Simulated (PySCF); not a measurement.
Al2(mu-NH2)2(H)4 (Al₂H₈N₂), SMILES [NH2][AlH2].[AlH2][NH2] (of the two monomers; the molecule is their bridged dimer), neutral, multiplicity 1. Atoms are numbered in the order given.

```xyz
12

Al     0.0000     0.0000    -1.4227
Al     0.0000     0.0000     1.4227
N      0.0000    -1.3629     0.0000
H      0.8169    -1.9749     0.0000
H     -0.8169    -1.9749     0.0000
H     -1.4053     0.0000    -2.1772
H      1.4053     0.0000    -2.1772
N      0.0000     1.3629     0.0000
H      0.8169     1.9749     0.0000
H     -0.8169     1.9749     0.0000
H     -1.4053     0.0000     2.1772
H      1.4053     0.0000     2.1772
```
Charge 0, spin multiplicity 1.

The structure is a stationary point at PBE0-D3(BJ)/def2-SVP. The isomer is the one that the SMILES or the coordinates give; other isomers of the formula were not compared.

Level of theory: PySCF with B3LYP/pcSseg-1.

GIAO shieldings, no solvent; atoms alike by connectivity are averaged. δ = σ(ref) − σ: ¹⁵N against NH3 (σ = 265.5 ppm); ¹H against TMS (σ = 31.68 ppm), references at their B3LYP-D3(BJ)/def2-TZVP geometries, non-relativistic.

Computed chemical shifts:
```json
[
 {"nucleus": "¹⁵N", "atoms": "N3, N8", "count": "2", "δ (ppm)": "31.4"},
 {"nucleus": "¹H", "atoms": "H6, H7, H11, H12", "count": "4", "δ (ppm)": "4.49"},
 {"nucleus": "¹H", "atoms": "H4, H5, H9, H10", "count": "4", "δ (ppm)": "1.14"}
]
```
